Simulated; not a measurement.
```yaml
crystal:
  periodic: [false, false, false]
  atoms:
    - {symbol: In, position_ang: [1.341944, -0.351663, 1.195381]}
    - {symbol: In, position_ang: [0.629458, -0.183143, -1.960286]}
    - {symbol: In, position_ang: [-1.447712, -1.828348, 0.693669]}
    - {symbol: In, position_ang: [0.366074, 2.446168, -0.130351]}
    - {symbol: O, position_ang: [-2.182509, 0.108548, 0.767610]}
    - {symbol: O, position_ang: [-0.920928, 1.345757, -1.558062]}
    - {symbol: O, position_ang: [0.746878, -0.453572, -3.951024]}
    - {symbol: O, position_ang: [-0.119059, -1.546460, 2.377692]}
    - {symbol: O, position_ang: [3.094647, -0.809887, 2.093387]}
    - {symbol: O, position_ang: [-2.504742, -3.534668, 0.483096]}
    - {symbol: O, position_ang: [-0.009158, 1.345450, 1.641208]}
    - {symbol: O, position_ang: [0.358570, -1.538191, -0.411793]}
    - {symbol: O, position_ang: [1.785213, 0.972299, -0.598039]}
    - {symbol: O, position_ang: [0.198346, 4.433283, -0.372159]}
    - {symbol: H, position_ang: [-2.123784, 0.478206, -0.144605]}
    - {symbol: H, position_ang: [-1.314553, 1.831136, -2.309644]}
    - {symbol: H, position_ang: [0.946896, -1.394085, -4.128947]}
    - {symbol: H, position_ang: [0.285714, -2.361793, 2.733164]}
    - {symbol: H, position_ang: [3.815602, -0.501851, 1.509781]}
    - {symbol: H, position_ang: [-1.898022, -4.200898, 0.102407]}
    - {symbol: H, position_ang: [-0.936743, 0.929696, 1.493408]}
    - {symbol: H, position_ang: [-0.112163, 4.814005, 0.474098]}
basis:
  gaussian: {orbitals: def2-TZVP}
magnetization: {spin_polarized: true, initial_magnetization: 2}
hamiltonian: {xc: pbe0, dispersion: d4}
scf: {omitted_lower_state_checks: [starts]}
output: {orbitals: {seedname: orbitals}}
```

```sh
$ dft run in.yaml --threads 4 --pin off --events-out ev --progress --plain --max-ram 6963MiB
```

Problem. Does this run fit into the memory that it is given?

Solution. No. It has 558 basis functions, and the program plans for 12 GiB where 7 GiB are given.

Time and hardware: the PBE0-D4/def2-TZVP single point behind this (22 atoms in its input) lasted 10 s of wall time on 4 threads of Intel Xeon 6975P-C. The host was shared with other jobs. The program was a development build.
